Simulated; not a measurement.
# Reading a saddle point

A first-order saddle point of C₂H₄BrCl, singlet, PBE0-D4/def2-TZVP, with one imaginary mode of 1142i cm⁻¹:

```json
{"atom": "Br1", "x (Å)": "-2.3861", "y (Å)": "-0.5410", "z (Å)": "0.4232"}
{"atom": "C2", "x (Å)": "0.4637", "y (Å)": "-0.6507", "z (Å)": "-0.1030"}
{"atom": "H3", "x (Å)": "0.1098", "y (Å)": "-1.3049", "z (Å)": "-0.8900"}
{"atom": "Cl4", "x (Å)": "1.1677", "y (Å)": "-1.4259", "z (Å)": "1.1879"}
{"atom": "C5", "x (Å)": "0.3247", "y (Å)": "0.7455", "z (Å)": "-0.1645"}
{"atom": "H6", "x (Å)": "0.8854", "y (Å)": "1.3283", "z (Å)": "0.5588"}
{"atom": "H7", "x (Å)": "0.2732", "y (Å)": "1.1495", "z (Å)": "-1.1740"}
{"atom": "H8", "x (Å)": "-0.8384", "y (Å)": "0.6993", "z (Å)": "0.1616"}
```

Basis: def2-TZVPP and def2-QZVPP; cores frozen in the correlated methods. Filled d shells of the heavier atoms are correlated. The def2 sets are not built for correlating such inner shells, so the correlated values are less sure here. Extrapolation: Hartree–Fock as exp(−7.88 √X), correlation as X^−2.97.

Question: Which contacts change along the imaginary mode, and what lies on either side? (Judge from chemistry; the calculation decides.)

Answer: By the calculation: The step is C₂H₄BrCl (CC(Cl)Br) → C₂H₃Cl (C=CCl) + HBr, with the molecules in contact on both sides. Shortening one way: Br1–H8; lengthening the same way: Br1–C2, C5–H8.
| pair | one side (Å) | saddle (Å) | other side (Å) |
| --- | --- | --- | --- |
| Br1–H8 | 3.04 | 2.00 | 1.43 |
| Br1–C2 | 1.95 | 2.90 | 3.90 |
| C5–H8 | 1.09 | 1.21 | 2.36 |

Question: Which side is lower, and how far does the saddle lie above each? (An estimate is asked for; the value comes from the calculation.)

Answer: By the calculation: The side with Br1–C2, C5–H8 short is lower by 0.818 eV; the saddle lies 2.486 eV above it and 1.669 eV above the other (CCSD(T) at an estimated basis limit (MP2 extrapolated from triple and quadruple zeta, plus CCSD(T) − MP2 in triple zeta); electronic energies).

The T1 diagnostic stays at or below 0.028. The T1 diagnostic is large here, which may signal multireference character or strong orbital relaxation, so CCSD(T) is less sure.

For scale, one of the runs: CCSD(T)/def2-TZVPP, 208 basis functions, launched by `dft run in.yaml --threads 4 --pin off --events-out ev --progress --plain --max-ram 9574MiB`. The run took 75 s on 4 CPU threads of a Oxide Virtual Turin-like (shared host), with 2.8 GiB of host memory at its peak.
